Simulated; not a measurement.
The neptunium ion Np71+, 22 electrons, occupied as [Ar] 3d4. Calculated with a radial shooting solver on a logarithmic mesh with Libxc functionals: scalar-relativistic Kohn-Sham, PBE, spin-polarised, spherical densities, finite nucleus; open shells are filled with parallel spins first (spin-orbit coupling, left out, can overturn this in heavy ions); Fermi nuclear charge, rms radius 5.7436 fm.

Radial electron density D(r) = 4 pi r^2 rho(r):

r (bohr),D(r) (e/bohr),spin D(r)
0.001572,40.57,-0.00152
0.001952,51.89,-0.00192
0.002422,65.21,-0.00237
0.003006,80.19,-0.00284
0.003731,96.02,-0.00329
0.00463,111.3,-0.00360
0.005701,123.7,-0.00359
0.007075,132.0,-0.00276
0.008781,134.0,0.000258
0.0109,129.6,0.00951
0.01353,121.8,0.0366
0.01679,116.5,0.114
0.02083,120.9,0.321
0.02565,137.0,0.818
0.03184,159.5,2.01
0.03951,171.8,4.52
0.04904,159.3,9.17
0.06086,126.1,16.5
0.07554,97.98,25.4
0.09375,96.13,32.7
0.1154,106.4,33.8
0.1433,96.66,26.6
0.1778,59.52,14.9
0.2207,22.58,5.48
0.2739,4.817,1.20
0.3399,0.5148,0.139
0.4218,0.02372,0.00726

D(r) has 3 maxima, at r = 0.00837, 0.0398, 0.120 bohr, and minima at 0.0173, 0.0852 bohr, inside which lie 1.86, 10.92 electrons.

The calculation behind this took 0.11 s (wall time) on one thread (processor not recorded).
